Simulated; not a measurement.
Input:
A basis named .json is the Basis Set Exchange file of that set.

Input:
```yaml
crystal:
  periodic: [false, false, false]
  atoms:
    - {symbol: C, position_ang: [1.52204295, 0.76409418, 0.86245267]}
    - {symbol: C, position_ang: [0.51721036, 0.35322107, 0.22065803]}
    - {symbol: C, position_ang: [-0.50093923, -0.30584376, -0.24178175]}
    - {symbol: O, position_ang: [-1.42985533, -0.80778308, -0.74058882]}
    - {symbol: H, position_ang: [2.20895817, 1.59343571, 0.87673686]}
basis:
  gaussian:
    orbitals: cc-pwCVTZ.json
magnetization: {spin_polarized: true, initial_magnetization: 1}
correlation: {method: ccsd_t, electrons: outside_noble_gas}
```

Problem. Which total energy does the run end on?

Solution. -189.69588 Eh (CCSD(T)/cc-pwCVTZ).

It need not be the lowest isomer of its formula.

The determinant is spin-contaminated: <S^2> is 1.11 against 0.75 for a pure state.
